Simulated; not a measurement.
Consider the redistribution: `O[Si](O)(O)[SeH]` + `BSC=C` → `C=CS[Si](O)(O)O` + `B[SeH]`.

Gas-phase electronic energies from the program, PBE0-D4/def2-TZVP geometries. CBS: MP2 limit from def2 TZ/QZ plus the TZ coupled-cluster correction, frozen cores. Functionals use def2-TZVPP. B3LYP here is the variant with VWN-RPA as its local correlation; programs differ in this. For Se outer-core shells are correlated without core-valence functions, which leaves a few kJ/mol of doubt a bond. Scalar relativity is left out up to krypton. Each species was taken in one conformer, which may not be the lowest.

`O[Si](O)(O)[SeH]`:

```xyz
9

O     0.830   -1.118    0.596
Si   -0.078   -0.024   -0.213
O    -0.952   -0.608   -1.455
O     0.990    1.048   -0.822
Se   -1.689    0.811    1.147
H     0.358   -1.730    1.163
H    -0.534   -0.594   -2.319
H     1.804    1.173   -0.332
H    -0.729    1.043    2.235
```

`BSC=C`:

```xyz
9

B     0.782    1.257    1.501
S     1.000    0.629   -0.123
C    -0.373   -0.435   -0.382
C    -0.548   -1.105   -1.512
H    -0.157    0.929    2.161
H     1.618    2.013    1.885
H    -1.067   -0.505    0.448
H     0.151   -1.030   -2.338
H    -1.406   -1.753   -1.639
```

`C=CS[Si](O)(O)O`:

Z-matrix (Å, degrees):
```
Si
O 1 1.628
O 1 1.625 2 108.7
S 1 2.144 2 112.1 3 -117.3
O 1 1.625 2 108.5 3 120.1
H 2 0.959 1 117.1 3 64.8
H 3 0.959 1 117.6 2 171.2
C 4 1.760 1 101.6 2 -71.7
H 5 0.960 1 116.5 2 83.3
C 8 1.329 4 128.6 1 27.7
H 8 1.086 4 111.5 1 -152.9
H 10 1.085 8 122.9 4 2.2
H 10 1.084 8 119.6 4 -179.6
```

`B[SeH]`:

```xyz
5

B    -0.170    0.608    0.093
Se    0.815   -0.967    0.488
H    -0.950    0.634   -0.805
H     0.048    1.544    0.796
H     0.257   -1.819   -0.572
```

```
             level  ΔE (kJ/mol)  difference from CCSD(T)/CBS
            PBE-D4         17.0                          0.3
           PBE0-D4         17.6                          0.9
          B3LYP-D4         17.4                          0.7
           ωB97X-V         17.9                          1.2
            B2PLYP         21.1                          4.4
               PBE         21.7                          5.0
             B3LYP         24.7                          8.0
CCSD(T)/def2-TZVPP         14.8                         -1.9
     HF/def2-QZVPP         24.9                          8.2
    MP2/def2-QZVPP         17.3                          0.6
       CCSD(T)/CBS         16.7                            0
```

Largest T1 diagnostic among the species: 0.014.

The D4 term adds −7.3 kJ/mol with B3LYP and −4.2 kJ/mol with PBE0; it sums over pairs of atoms, weighted by their polarisabilities, and B3LYP, whose exchange is more repulsive, gets the larger term. In def2-TZVPP, CCSD(T) changes the Hartree–Fock value by −9.9 kJ/mol (the triples alone add −1.8 kJ/mol) and MP2 changes it by −8.6 kJ/mol.

CCSD(T)/CBS has its own doubt, a few kJ/mol and more with outer-core shells, so smaller differences from it don't rank the levels.

Wall times of runs on species here (5 to 13 atoms): PBE0-D4/def2-TZVPP single point (4 runs), 1.2 to 3.6 s each on 2 to 4 threads, plus one NVIDIA H100 GPU for one of the runs; B3LYP-D4/def2-TZVPP single point (4 runs), 1.6 to 6 s each on 2 to 4 threads, plus one NVIDIA H100 GPU for one of the runs; wB97X-V/def2-TZVPP single point (4 runs), 3.5 to 9.5 s each on 2 to 4 threads, plus one NVIDIA H100 GPU for one of the runs; PBE0-D4/def2-TZVP relaxation (4 runs), 9.5 to 40 s each on 2 to 4 threads, plus one NVIDIA H100 GPU for one of the runs; CCSD(T)/def2-TZVPP single point (4 runs), 6.5 s to 4.1 min each on 2 to 4 threads, plus one NVIDIA H100 GPU for one of the runs; CCSD(T)/def2-QZVPP single point, 3.2 min on 2 threads. They ran on various AMD EPYC and Arm Neoverse processors (where recorded). Some hosts and some GPUs were shared, so the times are rough. The program was a development build.
